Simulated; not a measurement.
Reactions of CH₅FSn (`F[CH2][SnH3]`).

Calculated with an electronic-structure code (gas phase, PBE0-D4/def2-TZVP geometries, no zero-point term in ΔE). CCSD(T)/CBS is the MP2 limit (def2-TZVPP, def2-QZVPP) plus CCSD(T) − MP2 in def2-TZVPP, frozen cores. This one scheme is used for every species. No spin–orbit coupling; open shells (•) take unrestricted orbitals. def2 core potentials past Kr. For Se, Sn outer-core shells are correlated without core-valence functions, which leaves a few kJ/mol of doubt a bond. Scalar relativity is left out up to krypton. Each species was taken in one conformer, which may not be the lowest.

**Question.** Order these by ΔE at CCSD(T)/CBS, lowest first. (An estimate is asked.)
A. `F[CH2][SnH3]` + NH₃ → `N[CH2][SnH3]` + H–F
B. `F[CH2][SnH3]` → `[CH]F` + `[SnH4]`
C. `F[CH2][SnH3]` + silanol → `[SiH3][O][SnH3]` + fluoromethane
D. `F[CH2][SnH3]` + `[NH2][AlH2]` → `FC[NH][AlH2]` + `[SnH4]`
E. `F[CH2][SnH3]` + H₂ → `[CH3][SnH3]` + H–F
F. `F[CH2][SnH3]` → `[CH2]F`• + `[SnH3]`•
G. `F[CH2][SnH3]` + `C[SeH]` → `C[Se][SnH3]` + fluoromethane

**Answer.** E (-1.46 eV), G (-1.20 eV), C (-0.77 eV), A (-0.24 eV), D (+0.03 eV), F (+2.95 eV), B (+3.78 eV).

Largest T1 diagnostic: 0.018, for `[CH]F`.

Wall times of runs on species here (2 to 10 atoms): PBE0-D4/def2-TZVPP single point (17 runs), 0.05 to 2.7 s each; PBE0-D4/def2-TZVP vibrational analysis (17 runs), 0.15 s to 2 min each. They ran on 2 to 4 threads of various AMD EPYC, Arm Neoverse and Intel Xeon processors (where recorded). Some hosts were shared, and the program was a development build.
